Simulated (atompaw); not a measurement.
What the settings do to the PAW (atompaw) potential of lead (Pb)

Base potential:

atompaw 4.2.0.5 input, output lines left out:

```
Pb 82
GGA-PBE scalarrelativistic loggrid 2001 logderivrange -3 5 201
6 6 5 4 0 0
6 1 1.5
0 0 0
c
c
c
c
c
v
c
c
c
c
v
c
c
c
c
2
2.95 2.35 2.55 2.20
y
-0.7
n
y
1.6
n
y
0.35
y
2.5
n
custom rrkj gramschmidtortho sinc
3 0 troulliermartins
2.95
2.95
2.95
2.95
2.95
2.80
```

All-electron outer shells of the reference configuration (PBE, scalar-relativistic, ld1.x):

| shell | level (eV) | outermost node (bohr) | outermost maximum (bohr) |
| --- | --- | --- | --- |
| 5d | -24.81 | 0.52 | 1.07 |
| 6s | -15.47 | 1.01 | 1.95 |
| 6p | -6.53 | 1.18 | 2.57 |

Cutoffs, loose and tight: the cutoffs (Ry, on a coarse ladder) from which the occupation-weighted sum of valence levels, in a spherical-Bessel basis at the reference potential, stays within 10 and 1 mRy of its value at 400 Ry. They see the waves, projectors and local potential, not the compensation charge or the core. A dash means not determined.

A true bound ghost makes a file unfit for plane-wave use even where its test errors are small: the radial tests pick states by their node count and pass the ghost by.

| change | outcome | cutoff, loose | cutoff, tight | bound ghosts |
| --- | --- | --- | --- | --- |
| base | generated | 6 Ry | 8 Ry | s |
| local potential troulliermartins scheme with l = 3 at 0 Ry, radius 1.24 bohr | failed: atompaw: The overlap operator has at least one negative eigenvalue! | – | – | – |
| local potential troulliermartins scheme with l = 3 at 0 Ry, radius 1.44 bohr | failed: atompaw: The overlap operator has at least one negative eigenvalue! | – | – | – |
| local potential troulliermartins scheme with l = 3 at 0 Ry, radius 1.64 bohr | failed: atompaw: The overlap operator has at least one negative eigenvalue! | – | – | – |
| local potential troulliermartins scheme with l = 3 at 0 Ry, radius 1.96 bohr | generated | 6 Ry | 8 Ry | s |
| local potential troulliermartins scheme with l = 3 at 0 Ry, radius 2.18 bohr | generated | 6 Ry | 8 Ry | s |
| local potential troulliermartins scheme with l = 3 at 0 Ry, radius 2.36 bohr | generated | 6 Ry | 8 Ry | s |
| local potential troulliermartins scheme with l = 3 at 0 Ry, radius 2.56 bohr | generated | 6 Ry | 8 Ry | s |
| local potential troulliermartins scheme with l = 3 at 0 Ry, radius 2.70 bohr | generated | 6 Ry | 8 Ry | none |
| local potential troulliermartins scheme with l = 3 at 0 Ry, radius 2.88 bohr | generated | 6 Ry | 8 Ry | none |

(1) What comes out with this change to the base: local potential troulliermartins scheme with l = 3 at 0 Ry, radius 1.76 bohr?

## Answers

(1) outcome: generated; cutoff, loose: 6 Ry; cutoff, tight: 8 Ry; bound ghosts: s, p.

Reading the sweep of the r_vloc (base included, trends over the rows without a ghost): Bound ghosts are found at 1.76, 1.96, 2.18, 2.36, 2.55, 2.56 bohr. The generation fails at 1.24, 1.44, 1.64 bohr.

Cost: 11 timed runs behind this (3 unconverged or failed) lasted 7.8 to 8.8 s of wall time each (median 8.5 s), on one thread (processor not recorded).
